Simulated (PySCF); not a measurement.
Isomers of C3H12SSi3.

All values: PBE0/pcSseg-1 (PySCF) at GFN2-xTB geometries, gas phase, one conformer each.

Question: Rank by HOMO–LUMO gap, lowest first.
A. `[CH3:1][Si:2]1([S:3][SiH3:4])[CH2:5][SiH2:6][CH2:7]1` with C1–Si2–S3–Si4 -63°
B. `[CH3:1][C:2](=[S:3])[C@@H:4]([SiH3:5])[SiH2:6][SiH3:7]` with C1–C2–C4–Si5 147°, C2–C4–Si6–Si7 174°
C. `[CH3:1][S:2][C@@H:3]1[CH2:4][Si@@H:5]([SiH3:6])[SiH2:7]1` with C1–S2–C3–C4 -71°, S2–C3–C4–Si5 -137°, C3–C4–Si5–Si6 -111°, C4–Si5–Si7–C3 -9°, S2–C3–Si7–Si5 135°
D. `[CH2:1]=[C:2]([CH3:3])[SiH2:4][SiH2:5][S:6][SiH3:7]` with C1–C2–Si4–Si5 -129°, C2–Si4–Si5–S6 31°, Si4–Si5–S6–Si7 58°
E. `[CH2:1]=[CH:2][CH2:3][SiH2:4][SiH2:5][S:6][SiH3:7]` with C1–C2–C3–Si4 -95°, C2–C3–Si4–Si5 61°, C3–Si4–Si5–S6 59°, Si4–Si5–S6–Si7 72°
F. `[CH2:1]=[CH:2][SiH2:3][CH2:4][SiH2:5][S:6][SiH3:7]` with C1–C2–Si3–C4 10°, C2–Si3–C4–Si5 70°, Si3–C4–Si5–S6 -176°, C4–Si5–S6–Si7 -168°

Answer: B (4.40 eV), C (5.46 eV), D (6.26 eV), E (6.44 eV), F (6.70 eV), A (7.18 eV).

Question: Rank by the highest Hirshfeld charge on any atom, lowest value first.
A. `[CH3:1][C:2](=[S:3])[C@@H:4]([SiH3:5])[SiH2:6][SiH3:7]` with C1–C2–C4–Si5 147°, C2–C4–Si6–Si7 174°
B. `[CH3:1][C:2](=[S:3])[CH2:4][SiH:5]([SiH3:6])[SiH3:7]` with C1–C2–C4–Si5 93°, C2–C4–Si5–Si6 -177°
C. `[CH2:1]=[C:2]([CH3:3])[SiH2:4][SiH2:5][S:6][SiH3:7]` with C1–C2–Si4–Si5 -129°, C2–Si4–Si5–S6 31°, Si4–Si5–S6–Si7 58°
D. `[CH3:1][S:2][C@@H:3]1[CH2:4][Si@@H:5]([SiH3:6])[SiH2:7]1` with C1–S2–C3–C4 -71°, S2–C3–C4–Si5 -137°, C3–C4–Si5–Si6 -111°, C4–Si5–Si7–C3 -9°, S2–C3–Si7–Si5 135°
E. `[CH3:1][Si:2]1([S:3][SiH3:4])[CH2:5][SiH2:6][CH2:7]1` with C1–Si2–S3–Si4 -63°
F. `[CH2:1]=[CH:2][SiH2:3][SiH2:4][SiH2:5][S:6][CH3:7]` with C1–C2–Si3–Si4 -108°, C2–Si3–Si4–Si5 -13°, Si3–Si4–Si5–S6 -47°, Si4–Si5–S6–C7 177°

Answer: B (+0.218 e), D (+0.242 e), F (+0.255 e), A (+0.280 e), C (+0.293 e), E (+0.377 e).

Question: Rank by the highest IAO charge on any atom, lowest value first.
A. `[CH2:1]=[C:2]([CH3:3])[SiH2:4][S:5][SiH2:6][SiH3:7]` with C1–C2–Si4–S5 -13°, C2–Si4–S5–Si6 -70°, Si4–S5–Si6–Si7 -177°
B. `[CH2:1]=[CH:2][SiH2:3][CH2:4][SiH2:5][S:6][SiH3:7]` with C1–C2–Si3–C4 10°, C2–Si3–C4–Si5 70°, Si3–C4–Si5–S6 -176°, C4–Si5–S6–Si7 -168°
C. `[CH3:1][Si:2]1([S:3][SiH3:4])[CH2:5][SiH2:6][CH2:7]1` with C1–Si2–S3–Si4 -63°
D. `[CH3:1][S:2][C@@H:3]1[CH2:4][Si@@H:5]([SiH3:6])[SiH2:7]1` with C1–S2–C3–C4 -71°, S2–C3–C4–Si5 -137°, C3–C4–Si5–Si6 -111°, C4–Si5–Si7–C3 -9°, S2–C3–Si7–Si5 135°
E. `[CH3:1][C:2](=[S:3])[CH2:4][SiH:5]([SiH3:6])[SiH3:7]` with C1–C2–C4–Si5 93°, C2–C4–Si5–Si6 -177°
F. `[CH2:1]=[CH:2][SiH2:3][SiH2:4][SiH2:5][S:6][CH3:7]` with C1–C2–Si3–Si4 -108°, C2–Si3–Si4–Si5 -13°, Si3–Si4–Si5–S6 -47°, Si4–Si5–S6–C7 177°

Answer: E (+0.311 e), D (+0.460 e), F (+0.485 e), A (+0.686 e), B (+0.762 e), C (+0.977 e).

All values together:

```csv
SMILES,μ (D),HOMO (eV),LUMO (eV),lowest IAO charge (e),highest IAO charge (e),lowest Hirshfeld charge (e),highest Hirshfeld charge (e)
CS[Si@@H]1[SiH2]C[C@H]1[SiH3],1.50,-6.64,-0.43,-0.636 (C),+0.600 (Si),-0.197 (C),+0.303 (Si)
CS[C@@H]1C[Si@@H]([SiH3])[SiH2]1,1.52,-6.26,-0.80,-0.517 (C),+0.460 (Si),-0.169 (C),+0.242 (Si)
C=C(C)[SiH2]S[SiH2][SiH3],1.91,-7.23,-0.54,-0.442 (S),+0.686 (Si),-0.183 (S),+0.313 (Si)
C=C[SiH2][SiH2][SiH2]SC,1.43,-6.71,-0.75,-0.497 (C),+0.485 (Si),-0.139 (C),+0.255 (Si)
CC(=S)C[SiH]([SiH3])[SiH3],2.75,-6.31,-2.02,-0.510 (C),+0.311 (Si),-0.157 (C),+0.218 (Si)
CS[Si@@H]1[SiH2]C[C@@H]1[SiH3],1.80,-6.62,-0.43,-0.634 (C),+0.596 (Si),-0.195 (C),+0.298 (Si)
C[Si]1(S[SiH3])C[SiH2]C1,1.85,-7.10,0.07,-0.846 (C),+0.977 (Si),-0.263 (C),+0.377 (Si)
C=CC[SiH2][SiH2]S[SiH3],1.71,-7.11,-0.67,-0.522 (C),+0.550 (Si),-0.183 (S),+0.295 (Si)
CC(=S)[C@@H]([SiH3])[SiH2][SiH3],2.76,-6.41,-2.01,-0.633 (C),+0.596 (Si),-0.193 (C),+0.280 (Si)
C=C[SiH2]C[SiH2]S[SiH3],1.26,-7.18,-0.47,-0.825 (C),+0.762 (Si),-0.243 (C),+0.339 (Si)
C=C(C)[SiH2][SiH2]S[SiH3],1.55,-7.06,-0.80,-0.429 (S),+0.546 (Si),-0.174 (S),+0.293 (Si)
CS[C@@H]1C[Si@H]([SiH3])[SiH2]1,1.64,-6.26,-0.77,-0.515 (C),+0.461 (Si),-0.169 (C),+0.242 (Si)
```

Conformers: `[CH3:1][S:2][Si@@H:3]1[SiH2:4][CH2:5][C@H:6]1[SiH3:7]` with C1–S2–Si3–Si4 -89°, S2–Si3–Si4–C5 -122°, Si3–Si4–C5–C6 17°, Si4–C5–C6–Si7 -148°, S2–Si3–C6–C5 138°; `[CH3:1][S:2][C@@H:3]1[CH2:4][Si@@H:5]([SiH3:6])[SiH2:7]1` with C1–S2–C3–C4 -71°, S2–C3–C4–Si5 -137°, C3–C4–Si5–Si6 -111°, C4–Si5–Si7–C3 -9°, S2–C3–Si7–Si5 135°; `[CH2:1]=[C:2]([CH3:3])[SiH2:4][S:5][SiH2:6][SiH3:7]` with C1–C2–Si4–S5 -13°, C2–Si4–S5–Si6 -70°, Si4–S5–Si6–Si7 -177°; `[CH2:1]=[CH:2][SiH2:3][SiH2:4][SiH2:5][S:6][CH3:7]` with C1–C2–Si3–Si4 -108°, C2–Si3–Si4–Si5 -13°, Si3–Si4–Si5–S6 -47°, Si4–Si5–S6–C7 177°; `[CH3:1][C:2](=[S:3])[CH2:4][SiH:5]([SiH3:6])[SiH3:7]` with C1–C2–C4–Si5 93°, C2–C4–Si5–Si6 -177°; `[CH3:1][S:2][Si@@H:3]1[SiH2:4][CH2:5][C@@H:6]1[SiH3:7]` with C1–S2–Si3–Si4 -85°, S2–Si3–Si4–C5 -102°, Si3–Si4–C5–C6 -10°, Si4–C5–C6–Si7 143°, S2–Si3–C6–C5 106°; `[CH3:1][Si:2]1([S:3][SiH3:4])[CH2:5][SiH2:6][CH2:7]1` with C1–Si2–S3–Si4 -63°; `[CH2:1]=[CH:2][CH2:3][SiH2:4][SiH2:5][S:6][SiH3:7]` with C1–C2–C3–Si4 -95°, C2–C3–Si4–Si5 61°, C3–Si4–Si5–S6 59°, Si4–Si5–S6–Si7 72°; `[CH3:1][C:2](=[S:3])[C@@H:4]([SiH3:5])[SiH2:6][SiH3:7]` with C1–C2–C4–Si5 147°, C2–C4–Si6–Si7 174°; `[CH2:1]=[CH:2][SiH2:3][CH2:4][SiH2:5][S:6][SiH3:7]` with C1–C2–Si3–C4 10°, C2–Si3–C4–Si5 70°, Si3–C4–Si5–S6 -176°, C4–Si5–S6–Si7 -168°; `[CH2:1]=[C:2]([CH3:3])[SiH2:4][SiH2:5][S:6][SiH3:7]` with C1–C2–Si4–Si5 -129°, C2–Si4–Si5–S6 31°, Si4–Si5–S6–Si7 58°; `[CH3:1][S:2][C@@H:3]1[CH2:4][Si@H:5]([SiH3:6])[SiH2:7]1` with C1–S2–C3–C4 -70°, S2–C3–C4–Si5 -138°, C3–C4–Si5–Si6 140°, C4–Si5–Si7–C3 -10°, S2–C3–Si7–Si5 136°.

Run times: 12 timed runs behind this (PBE0/pcSseg-1 NMR shielding; inputs of 19 atoms) took 69 s to 2.2 min of wall time each (median 83 s), on one thread of Arm Neoverse N1 or Intel Xeon at 2.5 GHz. The hosts were shared, so the times are rough.
